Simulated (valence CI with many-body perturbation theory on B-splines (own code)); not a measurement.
# Ladder of approximations for Pu11+

Computed by configuration interaction combined with many-body perturbation theory (CI+MBPT): five valence electrons over a frozen Dirac-Fock core [Xe] 4f14 5d10, a basis of 7 s, 7 p, 7 d, 7 f, 4 g, 2 h functions for each j, with the one-electron correlation potential Σ1, the two-electron term Σ2, the three-electron term Σ3, Breit, model QED; selected CI, second order for the rest, scaled by the run's own slope (own B-spline code, finite nucleus).

No measured levels were compared; by estimate terms of the open shell hold to a few per cent of their energy, and close levels can change places; configurations with another count of f electrons can be misplaced by thousands of cm⁻¹. Core correlation moves these levels by up to 16000 cm⁻¹, and in measured spectra 5 to 20 % of such shifts remained as error; rates that hang on mixing are uncertain with them. Among the levels kept, up to 710 cm⁻¹ of a level comes from second order outside the variational space, and about a tenth of that is noise between levels of different J, which matters for small intervals. Only levels of the ground parity were solved; by the run's estimate the other parity begins above the list, which can be wrong where configurations are misplaced.

Each rung adds one term. CI alone is the Dirac-Coulomb CI over the frozen core; QED comes last and gives the full result, which names the levels. Energies are above (5f5/2 6s^2 6p1/2^2) J=5/2 on the same rung, in cm⁻¹. A blank means that the level has no clear partner on that rung.

Levels are named by their leading jj configuration (3d3/2^4 stands for four electrons in 3d with j = 3/2), which in mixed levels can hold well under half, so a name can repeat and another be missing. Letters in brackets count levels of one name in rising energy.

```
                              Level  CI alone     Σ1      Σ2     Σ3  Breit   QED    Full
         (6s^2 6p1/2^2 6p3/2) J=3/2     -8386  +1148  +13937   +907  +1599  +525    9729
         (5f7/2 6s^2 6p1/2^2) J=7/2     15136   +877    +354   -285   -385   +49   15746
 (5f5/2 6s^2 6p1/2 6p3/2) J=7/2 [a]    110272  +2654    +354  +1399  -1631   -52  112996
         (5f5/2^2 6s^2 6p1/2) J=9/2                            +705  -2579  -382  114181
 (5f5/2 6s^2 6p1/2 6p3/2) J=5/2 [a]    105631  +3179   +5415  +1364  -1203   +98  114485
 (5f5/2 6s^2 6p1/2 6p3/2) J=3/2 [a]                           +1686   -966  +154  118513
         (5f5/2^2 6s^2 6p1/2) J=5/2                           +1076  -1980  -210  123761
 (5f5/2 6s^2 6p1/2 6p3/2) J=3/2 [b]                            +559  -1467   -15  125376
 (5f5/2 6s^2 6p1/2 6p3/2) J=7/2 [b]                            +501  -1861   -72  126446
     (5f5/2 6s^2 6p1/2 6p3/2) J=9/2                            +496  -1923   -63  127429
 (5f5/2 5f7/2 6s^2 6p1/2) J=9/2 [a]                            +633  -2747  -298  131006
 (5f5/2 6s^2 6p1/2 6p3/2) J=5/2 [b]                            +665  -1801   -62  131174
 (5f7/2 6s^2 6p1/2 6p3/2) J=5/2 [a]                            +934  -2175   -81  131535
(5f5/2 5f7/2 6s^2 6p1/2) J=11/2 [a]    146567  +2388  -13580    -30  -3086  -364  131895
 (5f7/2 6s^2 6p1/2 6p3/2) J=7/2 [a]                           +1030  -2399  -138  132067
         (6s^2 6p1/2 6p3/2^2) J=3/2                            +754  -1267  +127  132073
     (5f7/2 6s^2 6p1/2 6p3/2) J=9/2                            +166  -1921   +64  133756
     (5f5/2 6s^2 6p1/2 6p3/2) J=1/2    125776  +3417   +4286  +1432  -1185   +71  133796
 (5f7/2 6s^2 6p1/2 6p3/2) J=7/2 [b]                            +404  -2113   -93  136429
     (5f5/2 5f7/2 6s^2 6p1/2) J=7/2                            -114  -2692  -276  137846
    (5f7/2 6s^2 6p1/2 6p3/2) J=11/2                            +404  -2408  -114  138976
 (5f5/2 5f7/2 6s^2 6p1/2) J=5/2 [a]                            +363  -2437  -165  139126
 (5f5/2 6s^2 6p1/2 6p3/2) J=7/2 [c]                            -543  -2095  -137  141083
 (5f5/2 5f7/2 6s^2 6p1/2) J=3/2 [a]                            +820  -2444  -179  141952
 (5f5/2 5f7/2 6s^2 6p1/2) J=9/2 [b]                            -437  -2479  -194  142619
    (5f5/2 5f7/2 6s^2 6p1/2) J=13/2    158323  +2770  -12805   -275  -3333  -356  144324
         (6s^2 6p1/2 6p3/2^2) J=5/2                            +121   -807  +285  146650
        (5f7/2^2 6s^2 6p1/2) J=11/2                   -11892    -93  -2961  -188  147254
 (5f5/2 6s^2 6p1/2 6p3/2) J=3/2 [c]                            -310  -1897   -91  148287
 (5f5/2 5f7/2 6s^2 6p1/2) J=9/2 [c]                            -656  -2706  -207  149485
     (5f7/2^2 6s^2 6p1/2) J=7/2 [a]    163618  +2737  -12005   -277  -3085  -294  150696
```

The middle columns are the shifts that each term adds.

How does the ionisation energy move along the ladder, and which term matters most?

CI alone 168.56, + Σ1 170.43, + Σ2 170.81, + Σ3 170.81, + Breit 170.93, + QED 170.98 eV. The largest step is Σ1, 1.88 eV. NIST lists 179 ± 9 eV (theoretical).

The calculation behind this took 14 min (wall time) on one thread of Intel Xeon at 2.3 GHz. The host was shared with other jobs.
